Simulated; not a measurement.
Consider the redistribution: `NB(F)[CH2][GeH3]` + `[CH3][GaH][CH2]F` → `FB[CH2][GeH3]` + `[CH3][Ga]([NH2])[CH2]F`.

Program: an electronic-structure code. Geometries: PBE0-D4/def2-TZVP. ΔE: electronic, gas phase. CBS: MP2 limit from def2 TZ/QZ plus the TZ coupled-cluster correction, frozen cores. Functionals use def2-TZVPP. B3LYP here is the variant with VWN-RPA as its local correlation; programs differ in this. For Ga, Ge outer-core shells are correlated without core-valence functions, which leaves a few kJ/mol of doubt a bond. Scalar relativity is left out up to krypton. Each species was taken in one conformer, which may not be the lowest.

Problem. Is it downhill or uphill in electronic energy at CCSD(T)/CBS, and by how much? (Best estimate.)

Solution. The program gave: Uphill: ΔE = +0.67 eV.

Problem. What do these levels give: r2SCAN-D4, PBE0-D4, B3LYP-D4, ωB97X-V, ωB97M-V, B2PLYP, PBE, r2SCAN, HF/def2-TZVPP, SCS-MP2/def2-TZVPP, CCSD(T)/def2-TZVPP, MP2/CBS(def2)? (An estimate is asked.)

Solution. The calculation gave: r2SCAN-D4 0.77, PBE0-D4 0.80, B3LYP-D4 0.76, ωB97X-V 0.75, ωB97M-V 0.78, B2PLYP 0.71, PBE 0.76, r2SCAN 0.77, HF/def2-TZVPP 0.78, SCS-MP2/def2-TZVPP 0.66, CCSD(T)/def2-TZVPP 0.69, MP2/CBS(def2) 0.64 eV.

Largest T1 diagnostic among the species: 0.012.

In def2-TZVPP, CCSD(T) changes the Hartree–Fock value by −0.09 eV (the triples alone add −0.01 eV) and MP2 changes it by −0.11 eV. From PBE to PBE0 (25 % exact exchange), in def2-TZVPP and without D4, ΔE moves by +0.03 eV.

Wall-clock times of runs on species here (10 to 12 atoms): PBE0-D4/def2-TZVPP single point (4 runs), 2 to 4.7 s each; wB97X-V/def2-TZVPP single point (4 runs), 4.5 to 12 s each; wB97M-V/def2-TZVPP single point (4 runs), 6.5 to 18 s each; CCSD(T)/def2-TZVPP single point (4 runs), 30 s to 7 min each. They ran on 4 threads of various AMD EPYC, Arm Neoverse and Intel Xeon processors. The hosts were shared, and the program was a development build.
